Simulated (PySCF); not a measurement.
Level of theory: B3LYP-D3(BJ)/def2-TZVP // TPSS-D3(BJ)/def2-SVP in PySCF 2.14.0. Gas-phase values, no solvent. One relaxed conformer stands for a flexible species; it need not be the lowest. B3LYP has the VWN-RPA correlation part, as in Gaussian. 

Reference species: [Cu(CO)(CH3)] (neutral, multiplicity 1).

The LUMO is -2.51 eV, the HOMO–LUMO gap comes out as 3.94 eV and the charge on the central atom (meta-Löwdin) comes out as 0.50 e.

Changed species: [Cu(NH3)(OH)] (L = NH3, X = OH; the reference has L = CO, X = CH3).

**Question.** Give the shifts of the LUMO, HOMO–LUMO gap and charge on the central atom (meta-Löwdin).

**Answer.** the LUMO goes up by 1.55 eV, to -0.96 eV; the HOMO–LUMO gap goes up by 0.52 eV, to 4.46 eV; the charge on the central atom (meta-Löwdin) drops by 0.02 e, to 0.48 e.
